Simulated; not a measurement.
Problem. Predict a relaxed structure of fac-VBr3(THF)3 (C12H24Br3O3V), charge 0, triplet, at PBE-D4/def2-SVP.

Solution. 
Cartesian coordinates in Å:
```
Br 1.546 3.155 -0.271
Br -1.963 2.806 0.829
Br 0.781 1.644 3.014
C -2.224 -0.687 0.091
C -3.274 -1.491 0.847
C -3.340 -0.723 2.173
C -1.874 -0.407 2.434
C 1.390 -1.401 1.231
C 2.773 -2.025 1.363
C 3.642 -0.781 1.583
C 3.032 0.212 0.605
C 0.756 0.252 -2.194
C 0.368 0.464 -3.651
C -0.295 1.845 -3.588
C -1.095 1.756 -2.296
O -1.271 -0.256 1.105
O 1.607 -0.133 0.548
O -0.309 0.878 -1.420
V 0.071 1.455 0.683
H -1.670 -1.256 -0.681
H -2.668 0.221 -0.371
H -4.239 -1.528 0.306
H -2.931 -2.535 1.012
H -3.907 0.222 2.040
H -3.802 -1.297 3.000
H -1.697 0.529 2.995
H -1.346 -1.240 2.947
H 0.669 -1.994 0.634
H 0.948 -1.184 2.227
H 2.823 -2.755 2.194
H 3.064 -2.549 0.427
H 3.520 -0.406 2.620
H 4.721 -0.950 1.394
H 3.112 1.271 0.911
H 3.444 0.102 -0.423
H 0.828 -0.808 -1.883
H 1.707 0.772 -1.950
H 1.246 0.422 -4.325
H -0.359 -0.308 -3.986
H 0.476 2.637 -3.495
H -0.933 2.075 -4.463
H -1.236 2.718 -1.772
H -2.087 1.277 -2.445
```
Point group C3 (tolerance 0.1 Å). The metal has 6 neighbours: Br 2.44 Å, Br 2.45 Å, Br 2.44 Å, O 2.22 Å, O 2.21 Å, O 2.21 Å. This is one stationary point.

Single mean-field runs in def2-SVP are fitted with def2-universal-jkfit. Another isomer (triplet) lies 0.30 eV lower at PBE0-D4/def2-TZVP; other spin states weren't run for this one.

Cost: the PBE-D4/def2-SVP relaxation behind this (43 atoms in its input) took 29 s on one NVIDIA H100 GPU, with 4 threads of AMD EPYC 7R13. Command: `dft run in.yaml --threads 4 --pin off --events-out ev --progress --plain --max-ram 46080MiB --backend cuda --devices 0, --max-vram 37GiB`. The host and GPU were shared, so the time is rough. The program was a development build.
